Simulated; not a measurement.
Born–Oppenheimer molecular dynamics of ClGeH$_{6}$P (9 atoms, charge 0, multiplicity 1). It starts at the highest image of a converged band. Of that band: Neighbouring images differ by up to 2.2 eV, so the band resolves the path poorly. A vibrational analysis at the climbing image gives one clearly imaginary mode, 1398i cm⁻¹: a first-order saddle point.

The calculation used RKS PBE0-D4/def2-SVP.

```json
{
 "ensemble": "NVE (velocity Verlet)",
 "time step": "0.5 fs",
 "steps asked": "200",
 "starting velocities drawn for": "300 K",
 "seed": "4325"
}
```

First frame:

```xyz
9
Properties=species:S:1:pos:R:3
Ge 0.120 -0.212 0.022
H 0.658 0.348 1.593
H 1.276 0.559 -0.619
H -1.297 0.242 0.375
Cl -0.405 -1.517 -1.752
P 0.917 -2.494 1.361
H -0.359 -2.893 0.879
H 1.599 -2.653 0.123
H 0.795 -0.831 1.572
```

Problem. How far do the bonds stretch over the last three quarters of this one trajectory? (Pairs bonded in most of those frames.)

Solution. 
| bond | mean (Å) | spread (Å) | shortest | longest |
| --- | --- | --- | --- | --- |
| Ge1–H3 | 1.539 | 0.022 | 1.50 | 1.57 |
| Ge1–H4 | 1.543 | 0.049 | 1.47 | 1.62 |
| Ge1–Cl5 | 2.182 | 0.046 | 2.11 | 2.24 |
| Ge1–P6 | 2.345 | 0.202 | 2.07 | 2.72 |
| H2–H9 | 0.763 | 0.028 | 0.72 | 0.80 |
| P6–H7 | 1.431 | 0.015 | 1.40 | 1.46 |
| P6–H8 | 1.430 | 0.028 | 1.38 | 1.47 |

Mean temperature of the second half: 2746 K. The conserved energy stayed within 0.16 meV per atom of its start (net change 0.078 meV per atom), so the integration is sound. The kinetic energy rose, since the run started high on the potential surface and went downhill. It ends in pieces (ClGeH4P + H2), so much of that is their flight and rotation, not heat. A run of 0.1 ps of so small a system gives no equilibrium averages. The orbitals stay closed-shell, which can raise the energy where a bond breaks towards radicals; this wasn't checked here.

Time of the run: 8.5 min on 2 threads of Intel(R) Xeon(R) Processor @ 2.70GHz, with other jobs on the host, peak memory 0.23 GiB.
